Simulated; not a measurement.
`CC[C](=O)[ZnH]` + `CB(C)N` → `C[B](C)[ZnH]` + `CCC(N)=O`  (formal exchange of groups at a Zn–C bond)

Calculated with an electronic-structure code (gas phase, PBE0-D4/def2-TZVP geometries, no zero-point term in ΔE). CCSD(T)/CBS adds triple-zeta CCSD(T) − MP2 to the extrapolated MP2 energy (def2 sets, frozen cores). DFT in def2-TZVPP. B3LYP here is the variant with VWN-RPA as its local correlation; programs differ in this. Scalar relativity is left out up to krypton. Each species was taken in one conformer, which may not be the lowest.

`CC[C](=O)[ZnH]`:

Cartesian coordinates in Å:
```
C -0.181 -0.720 1.160
C 0.356 -0.857 -0.256
C -0.116 0.260 -1.156
O -0.597 0.034 -2.245
Zn -0.021 2.206 -0.676
H 0.234 -1.487 1.814
H -1.269 -0.813 1.180
H 0.077 0.252 1.593
H 0.079 -1.814 -0.708
H 1.453 -0.799 -0.240
H -0.015 3.738 -0.467
```

`CB(C)N`:

```xyz
12

C     0.744    0.882    0.948
B     0.102   -0.049   -0.153
C    -1.377   -0.577   -0.002
N     0.854   -0.411   -1.275
H     1.773    1.185    0.734
H     0.149    1.793    1.076
H     0.738    0.386    1.924
H    -2.079    0.260    0.083
H    -1.713   -1.210   -0.828
H    -1.488   -1.151    0.924
H     1.800   -0.106   -1.424
H     0.498   -1.001   -2.007
```

`C[B](C)[ZnH]`:

```xyz
11

C     0.584   -1.056    0.878
B    -0.093   -0.075   -0.137
C    -0.555    1.335    0.365
Zn   -0.218   -0.571   -2.175
H     0.446   -2.119    0.664
H     1.667   -0.884    0.762
H     0.348   -0.863    1.930
H     0.275    2.017    0.116
H    -0.712    1.410    1.446
H    -1.421    1.751   -0.157
H    -0.320   -0.945   -3.694
```

`CCC(N)=O`:

Z-matrix (Å, degrees):
```
C
C 1 1.515
H 1 1.091 2 111.0
H 1 1.092 2 110.7 3 120.4
H 1 1.090 2 110.5 3 -119.0
C 2 1.516 1 112.5 3 63.8
H 2 1.095 1 111.2 3 -59.4
H 2 1.097 1 110.4 3 -176.9
O 6 1.212 2 123.0 1 19.0
N 6 1.358 2 114.9 1 -162.0
H 10 1.005 6 118.5 2 -175.9
H 10 1.003 6 122.1 2 -0.6
```

```json
{"level": "r2SCAN-D4", "ΔE (kJ/mol)": "103.5"}
{"level": "PBE0-D4", "ΔE (kJ/mol)": "99.5"}
{"level": "B3LYP-D4", "ΔE (kJ/mol)": "109.7"}
{"level": "r2SCAN", "ΔE (kJ/mol)": "103.4"}
{"level": "HF/def2-TZVPP", "ΔE (kJ/mol)": "104.4"}
{"level": "MP2/def2-TZVPP", "ΔE (kJ/mol)": "114.9"}
{"level": "SCS-MP2/def2-TZVPP", "ΔE (kJ/mol)": "116.0"}
{"level": "HF/def2-QZVPP", "ΔE (kJ/mol)": "105.7"}
```

Q: What does CCSD(T)/CBS give? (An estimate is asked.)

A: the program gave: +114.6 kJ/mol. The listed levels differ from it by -11.1, -15.1, -4.9, -11.2, -10.2, 0.3, 1.4, -8.9 kJ/mol.

Largest T1 diagnostic among the species: 0.016.

From PBE to PBE0 (25 % exact exchange), in def2-TZVPP and without D4, ΔE moves by −3.2 kJ/mol. In def2-TZVPP, CCSD(T) changes the Hartree–Fock value by +10.9 kJ/mol (the triples alone add +1.4 kJ/mol) and MP2 by +10.5 kJ/mol.

Wall times of runs on species here (11 to 12 atoms): PBE0-D4/def2-TZVPP single point (4 runs), 2.2 to 3.1 s each on 2 to 4 threads, plus one NVIDIA H100 GPU for one of the runs; B3LYP-D4/def2-TZVPP single point (4 runs), 2.5 to 7 s each on 2 to 4 threads, plus one NVIDIA H100 GPU for one of the runs; r2SCAN-D4/def2-TZVPP single point (4 runs), 2.9 to 6 s each on 2 to 4 threads, plus one NVIDIA H100 GPU for one of the runs; PBE0-D4/def2-TZVP relaxation (4 runs), 18 to 93 s each on 2 to 4 threads, plus one NVIDIA H100 GPU for one of the runs; CCSD(T)/def2-TZVPP single point (2 runs), 93 s to 2.5 min each on 2 to 4 threads; PBE0-D4/def2-TZVP vibrational analysis (3 runs), 2.2 to 3.2 min each on 2 to 4 threads. They ran on various AMD EPYC and Arm Neoverse processors (where recorded). Some hosts and some GPUs were shared, and the program was a development build.
